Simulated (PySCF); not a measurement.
AtF: frontier orbitals

HSE06 at R = 2.039 Å; basis At aug-cc-pVDZ-PP with ECP60, F aug-cc-pVDZ; scalar-relativistic core potentials; PySCF 2.14. State: ¹Σ⁺ (singlet), closed shell. Only the outer orbitals are listed, counted within each symmetry, core potentials removing the inner ones.

| orbital | occ. | ε (eV) | on At (%) | main shells (%) |
| --- | --- | --- | --- | --- |
| 5σ | 2 | -31.90 | 2 | 97 F s |
| 6σ | 2 | -21.38 | 93 | 93 At s |
| 7σ | 2 | -12.40 | 26 | 73 F p, 22 At p |
| 3π | 2 | -11.41 | 8 | 92 F p |
| 3π | 2 | -11.41 | 8 | 92 F p |
| 4π | 2 | -7.42 | 93 | 93 At p |
| 4π | 2 | -7.42 | 93 | 93 At p |
| 8σ | 0 | -4.30 | 88 | 83 At p, 18 F p |

Task: Which are the highest filled and the lowest empty level, where do they sit, and how wide is the gap?

Result: Highest filled 4π at -7.42 eV (in %: 93 At p); lowest empty 8σ at -4.30 eV (in %: 83 At p, 18 F p); the gap at HSE06 is 3.12 eV.

```
bond order (Mayer)                              : 0.61
⟨S²⟩                                            : 0.000
charge on At (Mulliken, basis-dependent)        : 0.53
charge on At (Löwdin, basis-dependent)          : 0.58
dipole moment (positive dipole means At(−)F(+)) : -2.62 D
```

These are scalar-relativistic numbers at best; spin–orbit coupling would shift them, the dissociation energy most.
